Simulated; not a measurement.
The numbers below are computed, except where a source is named.
All-electron atom: Lv in [Rn] 5f14 6d9 7s2 7p4 7d1 (a chosen configuration; the ground configuration is not known). Code: a radial shooting solver on a logarithmic mesh with Libxc functionals. Model: Dirac Kohn-Sham, PBE, spin-unpolarised, spherical densities, finite nucleus; open shells fill j = l - 1/2 first; Fermi nuclear charge, rms radius 6.12 fm (estimated from 0.836 A^(1/3) + 0.57 fm).

Spin-orbit splittings of the eigenvalues, e(l+1/2) - e(l-1/2), with zeta = 2 splitting/(2l+1) and mean radii in bohr:

2p: occ. 6; splitting (eV) 13320; zeta (eV) 8879; <r> j=l-1/2 0.02864; <r> j=l+1/2 0.04281
3p: occ. 6; splitting (eV) 3241; zeta (eV) 2160; <r> j=l-1/2 0.09192; <r> j=l+1/2 0.1172
3d: occ. 10; splitting (eV) 526.5; zeta (eV) 210.6; <r> j=l-1/2 0.09964; <r> j=l+1/2 0.1063
4p: occ. 6; splitting (eV) 934.3; zeta (eV) 622.9; <r> j=l-1/2 0.2096; <r> j=l+1/2 0.2552
4d: occ. 10; splitting (eV) 144.5; zeta (eV) 57.80; <r> j=l-1/2 0.2462; <r> j=l+1/2 0.2579
4f: occ. 14; splitting (eV) 43.01; zeta (eV) 12.29; <r> j=l-1/2 0.2368; <r> j=l+1/2 0.2423
5p: occ. 6; splitting (eV) 274.5; zeta (eV) 183.0; <r> j=l-1/2 0.4271; <r> j=l+1/2 0.5146
5d: occ. 10; splitting (eV) 37.79; zeta (eV) 15.12; <r> j=l-1/2 0.5396; <r> j=l+1/2 0.5645
5f: occ. 14; splitting (eV) 8.535; zeta (eV) 2.438; <r> j=l-1/2 0.6342; <r> j=l+1/2 0.6490
6p: occ. 6; splitting (eV) 63.04; zeta (eV) 42.03; <r> j=l-1/2 0.8892; <r> j=l+1/2 1.104
6d: occ. 9; splitting (eV) 5.766; zeta (eV) 2.306; <r> j=l-1/2 1.342; <r> j=l+1/2 1.429
7p: occ. 4; splitting (eV) 7.681; zeta (eV) 5.121; <r> j=l-1/2 2.230; <r> j=l+1/2 3.029
7d: occ. 1; splitting (eV) 0.07803; zeta (eV) 0.03121; <r> j=l-1/2 7.890; <r> j=l+1/2 8.580

Timing: the run behind this took 0.27 s of wall time on one thread (processor not recorded).
